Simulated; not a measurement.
Results of a calculation; reference values are marked as such.
Numerical settings for the astatine ion At28+, [Kr] 4d10 4f11. Level of theory: scalar-relativistic Kohn-Sham, LDA (Slater exchange, Perdew-Wang correlation), spin-polarised, spherical densities, point nucleus; open shells are filled with parallel spins first (spin-orbit coupling, left out, can overturn this in heavy ions) (a radial shooting solver on a logarithmic mesh with Libxc functionals). The defaults (mesh step 0.008 in ln r, mesh end at 40 bohr or more with all orbitals vanishing there, Anderson mixing 0.5 over 9 steps, residual threshold near 1e-9 with the energy settled to 1e-9 hartree or 1e-11 of itself, here a cap of 63 iterations) give E = -22493.488 hartree and 4f at -977.73 eV in 14 iterations. Times are rough (one thread of a shared host). Changes against that run (0 stands for a change within the tolerance of the run):

| setting | iterations | converged | E (mhartree) | e(4f) (meV) | CPU (s) |
|---|---|---|---|---|---|
| mesh step in ln r 0.08 | 4 | no | diverged | - | 0.01 |
| mesh step in ln r 0.02 | 14 | yes | +0.00129 | 0 | 0.08 |
| mesh step in ln r 0.12 | 4 | no | diverged | - | 0.01 |
| mesh end (bohr) 3 | 14 | yes | 0 | 0 | 0.18 |
| mesh end (bohr) 8 | 14 | yes | 0 | 0 | 0.18 |
| residual threshold 1e-16 | 63 | no | 0 | 0 | 0.34 |
| residual threshold 1e-13 | 22 | yes | 0 | 0 | 0.2 |
| mixing 1.5 | 14 | yes | 0 | 0 | 0.18 |
| linear mixing, mixing 0.05 | 63 | no | -166 | -1.63e+04 | 0.9 |
| linear mixing, mixing 1 | 42 | yes | 0 | 0 | 0.46 |
| mixing history 3 | 18 | yes | 0 | 0 | 0.22 |
| iteration cap 5 | 5 | no | -0.555 | -3.05e+03 | 0.08 |

No run marked as converged misses the energy by more than 1 mhartree. A mesh that ends early acts as a hard wall.

Hardware used for the timed runs behind this: one thread of Intel Xeon 6975P-C. The machines were shared with other jobs.
